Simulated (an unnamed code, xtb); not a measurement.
## Two structures of CBrGe−

We compare I, `[Ge-]#[C]Br`, a singlet, with II, a singlet given by its coordinates. Both are isolated ions in the gas phase, relaxed with B3LYP-D3(BJ)/def2-SVPD.

I (Å):

| atom | x (Å) | y (Å) | z (Å) |
| --- | --- | --- | --- |
| C | 0.0000 | 0.0000 | -0.0528 |
| Br | 0.0000 | 0.0000 | 1.8336 |
| Ge | 0.0000 | 0.0000 | -1.7808 |

II (Å):

```xyz
3

C     0.5484    0.9320    0.2466
Br    0.5155   -1.0766    1.3501
Ge    0.4674   -0.2008   -1.2091
```

Close contacts (Å): C1–Br2 2.29, C1–Ge3 1.85, Br2–Ge3 2.71.

**Question.** Estimate E(II) − E(I) at the level CCSD(T)/def2-TZVPPD.

**Answer.** Calculated at CCSD(T)/def2-TZVPPD: E(II) − E(I) = +22.5 kcal/mol, so structure I lies lower.

How the difference moves with the method:

```csv
level,geometry,E(II) − E(I) (kcal/mol),departure from the last row (kcal/mol),"job, with rough time for the two"
B3LYP-D3(BJ)/def2-SVPD,B3LYP-D3(BJ)/def2-SVPD,+20.3,−2.3,"optimisation, 2.5 min"
HF/def2-TZVPPD,B3LYP-D3(BJ)/def2-SVPD,+13.1,−9.4,part of the CCSD(T) run
MP2/def2-TZVPPD,B3LYP-D3(BJ)/def2-SVPD,+31.9,+9.4,part of the CCSD(T) run
CCSD(T)/def2-TZVPPD,B3LYP-D3(BJ)/def2-SVPD,+22.5,,"single point, 2.9 min"
```

The levels shown agree on the order. The largest departure from CCSD(T)/def2-TZVPPD is that of HF/def2-TZVPPD, 9.4 kcal/mol. Levels run at GFN2-xTB geometries aren't shown.

With harmonic frequencies from B3LYP-D3(BJ)/def2-SVPD (ideal gas, rigid rotor, one conformer each, 600 K, 1 atm): the zero-point term adds −0.9 kcal/mol; ΔH is +21.6 and ΔG +18.0 kcal/mol.

The correlated steps freeze 19 core orbitals; the filled d shell of Br and Ge is correlated, in a basis made for valence electrons. Run with the unnamed code; the last row on 2 threads of Intel(R) Xeon(R) Processor @ 2.50GHz (Skylake/Cascade Lake) on a shared host.

Timing: 12 timed runs behind this (inputs of 3 atoms) needed 1.9 s to 2.3 min of wall time each (median 34 s), on 2 threads of Intel Xeon at 2.5 GHz (Skylake/Cascade Lake). The machines were shared, and the unnamed code was a development build.
